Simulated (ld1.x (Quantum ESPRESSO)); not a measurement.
# neptunium: ultrasoft pseudisation with PBE, scalar-relativistic reference atom.

```
Element                 : Np
Generator               : ld1.x (Quantum ESPRESSO) 7.5
Type                    : ultrasoft
Functional              : PBE
Relativity              : scalar-relativistic
Frozen core             : [Xe] 4f14 5d10
Valence charge          : 15
Reference configuration : 5f4 6s2 6p6 6d0 7s0 7p0 (charge +3)
Partial waves           : 6s (bound): rcut 1.80, rcutus 2.05 bohr; 7s (bound, empty): rcut 1.80, rcutus 2.05 bohr; 6p (bound): rcut 2.25, rcutus 2.85 bohr; 7p (bound, empty): rcut 2.25, rcutus 2.85 bohr; 6d (bound, empty): rcut 3.50, rcutus 3.80 bohr; 6d channel at -0.65 Ry: rcut 3.50, rcutus 3.80 bohr; 5f (bound): rcut 1.40, rcutus 1.70 bohr; 5f channel at -1.4 Ry: rcut 1.40, rcutus 1.70 bohr
Local potential         : all-electron potential smoothed inside 3.70 bohr (lloc = -1)
Core correction         : Bessel-smoothed model core inside 1.05 bohr
Augmentation charge     : PSQ, radius 1.15 bohr
```

Poles of the logarithmic derivatives, all-electron (AE) and pseudo (PS). s: poles at -1.1, 2.6 (AE) and -1.1, 3.4 (PS) Ry. p: poles at -3.4, -0.2, 3.9 (AE) and -3.4, -0.2, 4.9 (PS) Ry. d: poles at -1.5, 1.3 (AE) and -1.5, 1.5 (PS) Ry. f: poles at 0.4, 3.7 (AE) and 0.5 (PS) Ry. Test radius 4.10 bohr.

- Cutoffs needed: 45 Ry and 80 Ry (the cutoffs (Ry, on a coarse ladder) from which the occupation-weighted sum of valence levels, in a spherical-Bessel basis at the reference potential, stays within 10 and 1 mRy of its value at 400 Ry)
- Ghost test: no extra level below or beside the all-electron valence levels (s, p, d, f tested) (spherical-Bessel basis up to 400 Ry, 20 bohr box)
- Configuration tests: test run stopped at test 1 of 7 (negative rho)
- Lowest eigenvalue of the overlap operator: 0.02 (d channel)
- Density cutoff estimated by the generator: 409 Ry

The calculation behind this took 1.3 s (wall time) on one thread (processor not recorded).
